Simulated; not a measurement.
Reactions of `[F][Sn][Cl]`.

Program: an electronic-structure code. Geometries: PBE0-D4/def2-TZVP. ΔE: electronic, gas phase. CCSD(T)/CBS is the MP2 limit (def2-TZVPP, def2-QZVPP) plus CCSD(T) − MP2 in def2-TZVPP, frozen cores. This one scheme is used for every species. DFT in def2-TZVPP. Elements past krypton have def2 core potentials. For Br, In, Sn outer-core shells are correlated without core-valence functions, which leaves a few kJ/mol of doubt a bond. Scalar relativity is left out up to krypton. Each species was taken in one conformer, which may not be the lowest.

| reaction | HF/CBS(def2) (kJ/mol) | ωB97X-V (kJ/mol) | MP2/CBS(def2) (kJ/mol) | CCSD(T)/CBS(def2) (kJ/mol) |
| --- | --- | --- | --- | --- |
| `[F][Sn][Cl]` + `CC1=C(O)C1` → `[OH][Sn][F]` + `CC1=C(Cl)C1` | 79 | 61 | 46 | 52 |
| `[F][Sn][Cl]` + `COB(O)C(C)C` → `C[CH](C)[Sn][Cl]` + `COB(O)F` | -11 | 7 | -5 | -3 |
| `[F][Sn][Cl]` + silanol → `[F][Sn][O][SiH3]` + HCl | 48 | 40 | 39 | 37 |
| `[F][Sn][Cl]` + `CCB(Cl)Br` → `[F][Sn][Br]` + `CCB(Cl)Cl` | -26 | -22 | -19 | -20 |
| `[F][Sn][Cl]` + `C[O][In]([OH])[SH]` → `C[O][Sn][Cl]` + `[OH][In]([F])[SH]` | -8 | -10 | -10 | -9 |

Largest T1 diagnostic: 0.018, for `[OH][Sn][F]`.

Wall times of runs on species here: PBE0-D4/def2-TZVP vibrational analysis (10 runs), 1.5 s to 2.9 min each. They ran on 2 to 8 threads of various Arm Neoverse and Intel Xeon processors (where recorded). Some shared hosts; development build.
